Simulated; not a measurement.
`O[Si]1([SeH])CO1` and `N[Si]1(O)CO1` differ in one atom or group.

PBE0-D4/def2-TZVP geometries, multiplicity 1. Each molecule was computed in one conformer, which needn't be the lowest.

Scalar relativity is left out up to krypton. Spin–orbit coupling is left out; it splits and shifts lone-pair levels of the heavy atoms by tenths of an eV.

```csv
property,`O[Si]1([SeH])CO1`
LUMO energy (ωB97M-V/def2-TZVPP) / eV,1.63
HOMO energy (PBE/def2-TZVPP) / eV,-5.97
"ideal-gas entropy at 298 K and 1 bar (rigid rotor, harmonic PBE0-D4/def2-TZVP) / J/(mol·K)",353
size of the dipole moment (ωB97M-V/def2-TZVPP) / D,1.54
zero-point energy (PBE0-D4/def2-TZVP) / kJ/mol,141.7
HOMO energy (B3LYP/def2-TZVPP) / eV,-6.98
```

Q: What does the change do to each property? (An estimate is asked.)

A: Computed: 
```
                                                                                  property  `N[Si]1(O)CO1`  shift
                                                     LUMO energy (ωB97M-V/def2-TZVPP) / eV            2.00   0.37
                                                         HOMO energy (PBE/def2-TZVPP) / eV           -5.65   0.32
ideal-gas entropy at 298 K and 1 bar (rigid rotor, harmonic PBE0-D4/def2-TZVP) / J/(mol·K)             333    -20
                                        size of the dipole moment (ωB97M-V/def2-TZVPP) / D            2.02   0.48
                                            zero-point energy (PBE0-D4/def2-TZVP) / kJ/mol           187.8   46.1
                                                       HOMO energy (B3LYP/def2-TZVPP) / eV           -6.83   0.15
```

With PBE0 the HOMO rises by 0.17 eV and the LUMO rises by 0.60 eV, so the gap widens by about 0.43 eV. PBE moves the HOMO by 0.32 eV and ωB97M-V by 0.04 eV. The zero-point energy changes by 46.1 kJ/mol with +3 modes. Dipoles are sizes alone; their direction can turn.

Positive LUMOs are unbound, so they and the gaps depend on the basis.

B3LYP here is the variant with VWN-RPA as its local correlation; programs differ in this.

Wall times of runs on species here (9 to 10 atoms): PBE0-D4/def2-TZVPP single point (2 runs), 1.9 to 2.2 s each; B97M-V/def2-TZVPP single point (2 runs), 3.6 to 5 s each; wB97M-V/def2-TZVPP single point (2 runs), 5.5 to 8 s each; PBE0-D4/def2-TZVP relaxation (2 runs), 23 to 56 s each; PBE0-D4/def2-TZVP vibrational analysis (2 runs), 79 s to 1.9 min each. They ran on 4 threads of Intel Xeon 6975P-C or Intel Xeon Platinum 8375C. The hosts were shared, and the program was a development build.
